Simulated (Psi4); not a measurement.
Psi4 was given this input:
```
memory 2 GB

molecule {
0 2
C     1.23129600   -0.25669769   -0.09655273
C    -0.05799116    0.17393746    0.49940779
N    -1.20100732    0.14966202   -0.31016964
H     1.64723200    0.48863493   -0.78864494
H     1.96813276   -0.42204686    0.68733552
H     1.10338449   -1.18365188   -0.65721155
H    -0.05524989    0.94758192    1.24931036
H    -2.06668125    0.26362547    0.19896649
H    -1.22959588   -0.64521633   -0.93569883
}

set {
  basis 6-31g*
  reference uhf
}

energy('ccsd(t)')
print_variables()
```

Problem. What does this run give for the coupled-cluster correlation energy (without the perturbative part), SCF-reference <S^2>?

Solution. 
| Quantity | Value |
|---|---|
| coupled-cluster correlation energy (without the perturbative part) | -0.4557 Eh |
| SCF-reference <S^2> | 0.761 |

These values belong to the state on which the SCF converged, which isn't shown to be the lowest.
